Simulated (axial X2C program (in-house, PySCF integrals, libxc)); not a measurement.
Spectroscopic constants of TsS

Computed with an in-house all-electron X2C program for linear molecules (integrals from PySCF). Spin-free means the one-electron spin-free X2C Hamiltonian; two-component (2c) means X2C with spin–orbit coupling and atomic mean-field two-electron Coulomb and Gaunt terms, so the difference of the two also holds small scalar two-electron terms. Basis: Ts dyall-cv3z [14s16p11d8f1g], S dyall-av3z [9s8p3d2f] (cores contracted in-house); Gaussian nuclei, density fitting, unrestricted open shells. Masses: Ts 294 u (mass number), S 31.972 u.

The run was started with this input:
```json
{"zs": [117, 16], "q": 0, "bas": ["dyall-cv3z", "dyall-av3z"], "levels": ["PBE0", "HF", "PW91"], "cc": true, "r0": 2.68, "thr": -1.0, "nmax": 90, "npts": 10, "nst": 2, "ntry": 6}
```
```bash
python so2c_b.py task.json out
```

Keys: zs atomic numbers; q charge; bas basis sets; levels methods; cc coupled cluster on or off; r0 starting distance in Å; thr threshold in hartree for freezing inner shells (an s shell follows its p shell); nmax most natural virtual spinors; npts points on the curve; nst determinants followed; ntry starts of the search. HF also brings MP2.

State, spin-free: M_S = 1/2, Λ = 1 (beyond evenly filled blocks: π+α, π+β, π-α); electrons by block: σα: 23, σβ: 23, π+α: 14, π+β: 14, π-α: 14, π-β: 13, δ+α: 6, δ+β: 6, δ-α: 6, δ-β: 6, φ+α: 2, φ+β: 2, φ-α: 2, φ-β: 2. Fragments: Ts + S.

State, 2c: Ω = 3/2 (⟨Sz⟩ = 0.54, ⟨Lz⟩ = 0.96 at PBE0); electrons by block: 1/2: 37, -1/2: 37, 3/2: 20, -3/2: 19, 5/2: 8, -5/2: 8, 7/2: 2, -7/2: 2. Fragments: Ts + S.

| Hamiltonian | level | Re (Å) | ωe (cm⁻¹) | De (eV) | D0 (eV) | μ (D) |
| --- | --- | --- | --- | --- | --- | --- |
| spin-free | PBE0 | 2.500 | 360.4 | 2.13 | 2.11 | -2.61 |
| spin-free | PW91 | 2.523 | 347.7 | 2.51 | 2.49 | -2.76 |
| 2c | PBE0 | 2.573 | 326.9 | 2.09 | 2.07 | -5.52 |
| 2c | PW91 | 2.604 | 312.9 | 2.51 | 2.49 | -5.39 |

Dipoles are positive if S is the positive end.

Occupations by symmetry block were frozen at the best pattern of an incomplete PBE0 search. De is counted from the lowest determinant-based energies of the atoms at the same level, without counterpoise correction. Density functionals use the spin component along the axis (collinear). A 2c atom that is not at its ground J level misses part of its spin–orbit lowering, and De is too large by that part (0.04 eV or less for light atoms). This holds for PBE0, PW91. The functionals have no current-density term, which raises determinants with orbital currents, atoms included.

No reliable constants came from CCSD (2c), CCSD (spin-free), CCSD(T) (2c), CCSD(T) (spin-free), HF (2c), HF (spin-free), MP2 (2c), MP2 (spin-free): no minimum in range, unconverged points, a curve that is not smooth, a change of character along it, or the two Hamiltonians disagreeing along it.

Rough cost a point (2c) on 1 thread(s) of a shared host, integrals apart: PBE0 2.9 s, PW91 0.8 s.

The whole task took 7.1 min on 1 thread of Arm Neoverse N1 (shared host).
